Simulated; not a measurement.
Reactions of B₂H₆OSi, SMILES `BO[SiH2]B`.

Calculated with an electronic-structure code (gas phase, PBE0-D4/def2-TZVP geometries, no zero-point term in ΔE). CCSD(T)/CBS adds triple-zeta CCSD(T) − MP2 to the extrapolated MP2 energy (def2 sets, frozen cores). This one scheme is used for every species. Functionals use def2-TZVPP. B3LYP here is the variant with VWN-RPA as its local correlation; programs differ in this. For Ga, Se outer-core shells are correlated without core-valence functions, which leaves a few kJ/mol of doubt a bond. Scalar relativity is left out up to krypton. One conformer a species, not always the lowest.

```
                                                                        reaction  CCSD(T)/CBS(def2) (kJ/mol)
                                   `BO[SiH2]B` + `CBNC` → `BN(C)BC` + `B[SiH2]O`                          38
                                       `BO[SiH2]B` + `CCO` → `B[SiH2]OCC` + `BO`                           ?
                             `BO[SiH2]B` + `N[SiH2]F` → `B[SiH2]N[SiH2]F` + `BO`                          34
                                       `BO[SiH2]B` + `OBF` → `BOBF` + `BO[SiH3]`                           ?
                                   `BO[SiH2]B` + `C1CC1` → `BC1CC1` + `BO[SiH3]`                         -55
                                     `BO[SiH2]B` + `COCN` → `BNCOC` + `B[SiH2]O`                          -4
                                   `BO[SiH2]B` + `C=C=N` → `BN=C=C` + `B[SiH2]O`                          18
                                 `BO[SiH2]B` + `CC(N)O` → `BNC(C)O` + `B[SiH2]O`                           ?
`BO[SiH2]B` + `[OH][Ga]([Cl])[O][SiH3]` → `B[O][Ga]([Cl])[O][SiH3]` + `BO[SiH3]`                        -157
                                  `BO[SiH2]B` + `C[SeH]` → `B[Se]C` + `BO[SiH3]`                        -127
```

(1) Fill in the missing values. (Estimate.)

Largest T1 diagnostic: 0.017, for `BN=C=C`.

## Answers

(1) The calculation gave: `BO[SiH2]B` + `CCO` → `B[SiH2]OCC` + `BO`: -5.8 kJ/mol; `BO[SiH2]B` + `OBF` → `BOBF` + `BO[SiH3]`: -138.9 kJ/mol; `BO[SiH2]B` + `CC(N)O` → `BNC(C)O` + `B[SiH2]O`: -12.1 kJ/mol.

Wall-clock times of runs on species here (5 to 14 atoms): PBE0-D4/def2-TZVPP single point (24 runs), 0.6 to 6.5 s each on 2 to 4 threads, plus one NVIDIA H100 GPU for one of the runs; PBE0-D4/def2-TZVP vibrational analysis (19 runs), 13 s to 3.8 min each on 2 to 4 threads, plus one NVIDIA H100 GPU for one of the runs. They ran on various AMD EPYC and Arm Neoverse processors (where recorded). Some hosts and some GPUs were shared with other jobs. The program was a development build.
